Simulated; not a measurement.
The numbers below are computed, except where a source is named.
All-electron atom: Md in [Rn] 5f11 6d2 7s2 (not the ground configuration).

Level of theory: Dirac Kohn-Sham, PBE, spin-unpolarised, spherical densities, finite nucleus; open shells are shared between the two j in proportion to 2j + 1; Fermi nuclear charge, rms radius 5.89 fm (estimated from 0.836 A^(1/3) + 0.57 fm) (a radial shooting solver on a logarithmic mesh with Libxc functionals).

Energy parts (eV):
total: -974453.63
kinetic: 1263262.91
electron-nucleus: -2579835.56
Hartree: 357664.62
exchange-correlation: -15545.60

Orbitals (lengths in bohr, moments of r in powers of bohr):
| orbital | occ. | eigenvalue (eV) | <r> | <r^2> | <1/r> |
|---|---|---|---|---|---|
| 1s1/2 | 2 | -145775.0 | 0.01181 | 0.0001990 | 146.4 |
| 2s1/2 | 2 | -28251.56 | 0.04866 | 0.002882 | 37.89 |
| 2p1/2 | 2 | -27378.30 | 0.03877 | 0.001934 | 37.99 |
| 2p3/2 | 4 | -21220.19 | 0.05031 | 0.003089 | 25.42 |
| 3s1/2 | 2 | -7343.927 | 0.1274 | 0.01874 | 13.61 |
| 3p1/2 | 2 | -6933.626 | 0.1188 | 0.01663 | 13.55 |
| 3p3/2 | 4 | -5480.487 | 0.1394 | 0.02264 | 10.21 |
| 3d3/2 | 4 | -4834.703 | 0.1196 | 0.01678 | 10.11 |
| 3d5/2 | 6 | -4557.716 | 0.1255 | 0.01835 | 9.509 |
| 4s1/2 | 2 | -1975.008 | 0.2746 | 0.08529 | 5.839 |
| 4p1/2 | 2 | -1782.550 | 0.2712 | 0.08393 | 5.737 |
| 4p3/2 | 4 | -1386.280 | 0.3103 | 0.1094 | 4.594 |
| 4d3/2 | 4 | -1082.666 | 0.3037 | 0.1062 | 4.422 |
| 4d5/2 | 6 | -1012.721 | 0.3148 | 0.1139 | 4.209 |
| 4f5/2 | 6 | -612.6918 | 0.2970 | 0.1025 | 3.974 |
| 4f7/2 | 8 | -593.1424 | 0.3023 | 0.1060 | 3.894 |
| 5s1/2 | 2 | -463.2665 | 0.5565 | 0.3465 | 2.657 |
| 5p1/2 | 2 | -382.9962 | 0.5721 | 0.3678 | 2.547 |
| 5p3/2 | 4 | -279.2822 | 0.6534 | 0.4793 | 2.109 |
| 5d3/2 | 4 | -161.5923 | 0.7112 | 0.5742 | 1.893 |
| 5d5/2 | 6 | -146.2112 | 0.7384 | 0.6191 | 1.807 |
| 5f5/2 | 4.71429 | -16.1422 | 1.001 | 1.210 | 1.324 |
| 5f7/2 | 6.28571 | -13.7836 | 1.032 | 1.292 | 1.286 |
| 6s1/2 | 2 | -69.5693 | 1.210 | 1.635 | 1.121 |
| 6p1/2 | 2 | -44.8498 | 1.336 | 2.007 | 1.003 |
| 6p3/2 | 4 | -27.7789 | 1.600 | 2.891 | 0.8093 |
| 6d3/2 | 0.8 | -2.9797 | 2.678 | 8.732 | 0.4912 |
| 6d5/2 | 1.2 | -2.1515 | 2.964 | 10.82 | 0.4457 |
| 7s1/2 | 2 | -5.4669 | 3.431 | 13.36 | 0.3670 |

The highest occupied level is 6d5/2 at -2.151 eV. Summed over all electrons, <r^2> = 92.43 bohr^2, which gives a Langevin (diamagnetic) susceptibility term of -73.2 x 10^-6 cm^3/mol. The density falls to 0.001 e/bohr^3 at r = 5.06 bohr. The electron density at the nucleus is 1.328e+07 e/bohr^3.

Run time: the calculation behind this took 0.25 s of wall time on one thread (processor not recorded).
